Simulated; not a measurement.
Results of a calculation; reference values are marked as such.
Species: Cr III. Configuration: [Ar] 3d4. Code: a radial shooting solver on a logarithmic mesh with Libxc functionals. Model: scalar-relativistic Kohn-Sham, exchange-only B88, spin-unpolarised, spherical densities, point nucleus.

Unscreened Slater integrals over Kohn-Sham orbitals (hartree).

integral,value
"F0(3d,3d)",0.75067
"F2(3d,3d)",0.34190
"F4(3d,3d)",0.21165
"F0(3d,3p)",0.83432
"F2(3d,3p)",0.38901
"G1(3d,3p)",0.48416
"G3(3d,3p)",0.29090
"F0(3d,3s)",0.85602
"G2(3d,3s)",0.36519
"F0(3d,2p)",1.0652
"F2(3d,2p)",0.18439
"G1(3d,2p)",0.13035
"G3(3d,2p)",0.073850
"F0(3p,3p)",0.94530
"F2(3p,3p)",0.47269
"F0(3p,3s)",0.97307
"G1(3p,3s)",0.64508
"F0(3p,2p)",1.2882
"F2(3p,2p)",0.25018
"G0(3p,2p)",0.097581
"G2(3p,2p)",0.10162
"F0(3s,3s)",1.0037
"F0(3s,2p)",1.3371
"G1(3s,2p)",0.10840
"F0(2p,2p)",3.5175
"F2(2p,2p)",1.6525

Derived for the open shells (J is the average intra-shell exchange parameter used in DFT+U). 3d: Racah B = F2/49 - 5 F4/441 = 0.004578 hartree, C = 35 F4/441 = 0.01680 hartree, C/B = 3.67, F4/F2 = 0.619, J = (F2 + F4)/14 = 0.03954 hartree.

Cost: the run behind this needed 0.1 s of wall time on one thread (processor not recorded).
